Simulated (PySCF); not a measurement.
Ligands exchanged one at a time, In OCH3-C2H5. All species are isolated molecules in the gas phase. One relaxed conformer stands for each flexible species; it need not be the lowest. Strings in code marks are SMILES.

All values below come from PySCF with TPSSh-D3(BJ)/def2-TZVP // CAM-B3LYP-D3(BJ)/def2-SVP. Excitations are Tamm–Dancoff values on a coarser integration grid. The basis has no diffuse functions, so Rydberg states are missing or too high.

| species | S1–T1 gap (TDA) (eV) | LUMO (eV) |
|---|---|---|
| 0 of 3 OCH3 replaced by C2H5 (`C[O][In]([O]C)[O]C`) | 0.29 | … |
| 1 of 3 OCH3 replaced by C2H5 (`C[CH2][In]([O]C)[O]C`) | 0.32 | -1.33 |
| 2 of 3 OCH3 replaced by C2H5 (`C[CH2][In]([CH2]C)[O]C`) | 0.25 | -1.11 |
| 3 of 3 OCH3 replaced by C2H5 (`C[CH2][In]([CH2]C)[CH2]C`) | 0.20 | … |

Question: What belongs in the gaps?

Answer: 
- 0 of 3 OCH3 replaced by C2H5 (`C[O][In]([O]C)[O]C`), LUMO (eV): -2.26
- 3 of 3 OCH3 replaced by C2H5 (`C[CH2][In]([CH2]C)[CH2]C`), LUMO (eV): -1.17
